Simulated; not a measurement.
Mean bond length (Å) of eight silicon and germanium compounds: PBE-D3(BJ) beside PBE0-D3(BJ), computed with an electronic-structure code for isolated molecules in the bases named; differences from unrounded values. The eight are the first of their class met in an unordered collection, after screening for sound electronic states; none was chosen by its value. Each level has its own optimised geometry.

| molecule | basis | PBE0-D3(BJ) | PBE-D3(BJ) | difference |
|---|---|---|---|---|
| Si(Cl)(H)2(OAc) (C₂H₅ClO₂Si), SMILES CC(=O)O[SiH2]Cl | def2-SVP | 1.405 | … | … |
| BGeH₅O₂S, SMILES OB(O)[S][GeH3] | def2-SVP | 1.481 | 1.494 | 0.013 |
| C3H9NSi, SMILES N1CC[C@@H]1[SiH3] | def2-SVP | 1.353 | 1.363 | 0.010 |
| C2H8O2Si, SMILES CO[Si@@H](C)O | def2-SVP | 1.304 | … | … |
| CH6ClFSi2, SMILES C[Si@@](F)([SiH3])Cl | def2-SVP | 1.568 | 1.579 | 0.011 |
| Si(F)2(Br)(NH2) (BrF2H2NSi), SMILES N[Si](F)(F)Br | def2-SVP | 1.521 | 1.535 | 0.015 |
| C₃H₄F₂Si, SMILES FC(F)C#C[SiH3] | def2-SVP | 1.421 | … | … |
| C4H13NSi, SMILES CCN[SiH](C)C | def2-SVP | 1.284 | 1.293 | 0.009 |

**Question.** What belongs in the gaps? (An estimate is asked for; the answer gives what the named calculation found.)

**Answer.** 
- C₃H₄F₂Si, SMILES FC(F)C#C[SiH3], PBE-D3(BJ): 1.433
- C₃H₄F₂Si, SMILES FC(F)C#C[SiH3], difference: 0.011
- Si(Cl)(H)2(OAc) (C₂H₅ClO₂Si), SMILES CC(=O)O[SiH2]Cl, PBE-D3(BJ): 1.418
- Si(Cl)(H)2(OAc) (C₂H₅ClO₂Si), SMILES CC(=O)O[SiH2]Cl, difference: 0.012
- C2H8O2Si, SMILES CO[Si@@H](C)O, PBE-D3(BJ): 1.316
- C2H8O2Si, SMILES CO[Si@@H](C)O, difference: 0.011

PBE-D3(BJ) lies below PBE0-D3(BJ) in 0 and above it in 8 of the eight; the mean signed difference is 0.011 and the largest 0.015 Å.
